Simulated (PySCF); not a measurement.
**Basis-set dependence of excited states**

C3H3BN2.
Geometry (PBE0-D3(BJ)/def2-SVP, Å), atoms numbered from 1 in this order:
```xyz
9
C3H3BN2 angstrom
C     -1.1146   -0.4615    0.1370
B      0.3211    0.0941   -0.0532
C      1.5626   -0.8164   -0.0941
N      2.4788   -1.5286   -0.1215
C      0.5648    1.6101   -0.1966
N      0.7190    2.7555   -0.3022
H     -1.7785   -0.0658   -0.6507
H     -1.1772   -1.5557    0.1669
H     -1.5183   -0.0491    1.0807
```

TDDFT with PBE0 (PySCF), vertical singlets, core orbitals frozen in the response, spherical d and f functions. Isolated species at its PBE0-D3(BJ)/def2-SVP geometry, gas phase.

```csv
basis,functions,diffuse,S1 (eV),S2 (eV),S3 (eV),S4 (eV),S5 (eV),LUMO (eV),α (au)
6-31G*,90,no,4.64,4.73,5.65,5.74,6.00,-3.59,47.7
def2-SVP,99,no,4.69,4.79,5.66,5.80,5.97,-3.70,47.9
6-31+G*,114,yes,4.65,4.75,5.68,5.73,6.04,-3.83,54.1
def2-SVPD,144,yes,4.66,4.76,5.65,5.75,5.97,-3.88,57.2
aug-cc-pVDZ,165,yes,4.64,4.73,5.67,5.71,6.03,-3.84,58.5
def2-TZVP,204,no,4.65,4.74,5.67,5.72,6.02,-3.83,55.3
def2-TZVPD,249,yes,4.64,4.73,5.66,5.71,6.02,-3.85,58.5
```

Q: How much do these states and the polarisability depend on the basis?

A: States are compared by their number. Against the largest diffuse basis here (def2-TZVPD, itself not a converged limit), sets without diffuse functions differ by up to 0.05 eV in S1 and 0.04 eV in S5; the smaller diffuse sets differ by up to 0.02 and 0.04 eV. State by state, the largest deviation of a set without diffuse functions is S1 0.05, S2 0.05, S3 0.01, S4 0.10, S5 0.04 eV. The same number needn't mean the same state in each row. Against def2-TZVPD the polarisability deviates by -18% in 6-31G*, -18% in def2-SVP, -8% in 6-31+G*, -2% in def2-SVPD, 0% in aug-cc-pVDZ, -6% in def2-TZVP. A single + in a Pople set puts diffuse functions on heavy atoms only.

Wall times with 9 atoms in the input: TDDFT PBE0/6-31G*, 4.8 s; TDDFT PBE0/def2-SVP, 4.9 s; TDDFT PBE0/6-31+G*, 9.7 s; TDDFT PBE0/aug-cc-pVDZ, 15 s; TDDFT PBE0/def2-TZVP, 21 s; TDDFT PBE0/def2-TZVPD, 29 s; TDDFT PBE0/def2-SVPD, 51 s. They ran on one thread of Arm Neoverse V1 or Intel Xeon 6975P-C. Each time covers all that its run computed. The hosts were shared, so the times are rough.
